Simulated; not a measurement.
Values are calculated unless marked as measured or tabulated.
Es4.75+, configuration [Hg] 5f(up 5, down 5) 6p(up 2.25, down 2) (fractional occupations, a model configuration).

Level of theory: scalar-relativistic Kohn-Sham, PBE, spin-polarised, spherical densities, finite nucleus; Fermi nuclear charge, rms radius 5.85 fm (estimated from 0.836 A^(1/3) + 0.57 fm) (a radial shooting solver on a logarithmic mesh with Libxc functionals).

Energy parts (eV):
total: -919438.64
kinetic: 1117316.91
electron-nucleus: -2355533.61
Hartree: 333421.45
exchange-correlation: -14643.39

Orbitals (lengths in bohr, moments of r in powers of bohr; <r^-3> diverges for s and p1/2):
orbital  occ.  eigenvalue (eV)      <r>  <r^-3>      <r^2>
1s up       1        -139044.5  0.01220       -  0.0002114
1s down     1        -139044.4  0.01220       -  0.0002114
2s up       1        -26804.83  0.05115       -   0.003125
2s down     1        -26804.83  0.05115       -   0.003125
2p up       3        -21659.87  0.04873   65330   0.002917
2p down     3        -21659.86  0.04873   65330   0.002917
3s up       1        -6965.014   0.1322       -    0.02005
3s down     1        -6965.007   0.1322       -    0.02005
3p up       3        -5560.428   0.1382   16320    0.02219
3p down     3        -5560.421   0.1382   16320    0.02219
3d up       5        -4475.355   0.1262    1686    0.01861
3d down     5        -4475.348   0.1262    1686    0.01861
4s up       1        -1888.818   0.2841       -    0.09107
4s down     1        -1888.806   0.2841       -    0.09107
4p up       3        -1431.306   0.3093    4459     0.1085
4p down     3        -1431.293   0.3093    4459     0.1085
4d up       5        -1017.984   0.3197   426.0     0.1174
4d down     5        -1017.970   0.3197   426.0     0.1174
4f up       7        -597.3121   0.3100   98.01     0.1117
4f down     7        -597.2992   0.3100   98.01     0.1117
5s up       1        -474.8327   0.5779       -     0.3732
5s down     1        -474.8067   0.5779       -     0.3732
5p up       3        -328.5882   0.6546    1142     0.4808
5p down     3        -328.5656   0.6546    1142     0.4807
5d up       5        -187.7711   0.7560   91.55     0.6485
5d down     5        -187.7371   0.7559   91.58     0.6482
6s up       1        -111.9612    1.246       -      1.729
6s down     1        -111.7793    1.246       -      1.728
6p up    2.25         -75.9042    1.517   197.8      2.568
6p down     2         -75.6896    1.517   197.9      2.570
5f up       5         -59.1712    1.054   11.63      1.320
5f down     5         -59.0658    1.053   11.66      1.317

The highest occupied level is 5f down at -59.066 eV. Spin moment in Bohr magnetons: 0.25. The spin density at the nucleus is -5.124 e/bohr^3 (1s -0.768, 2s 0.280, 3s 0.348, 4s 0.096, 5s 0.657, 6s -5.738). Summed over all electrons, <r^2> = 41.63 bohr^2, which gives a Langevin (diamagnetic) susceptibility term of -33 x 10^-6 cm^3/mol.

Time and hardware: the run behind this took 0.28 s on one thread (processor not recorded).
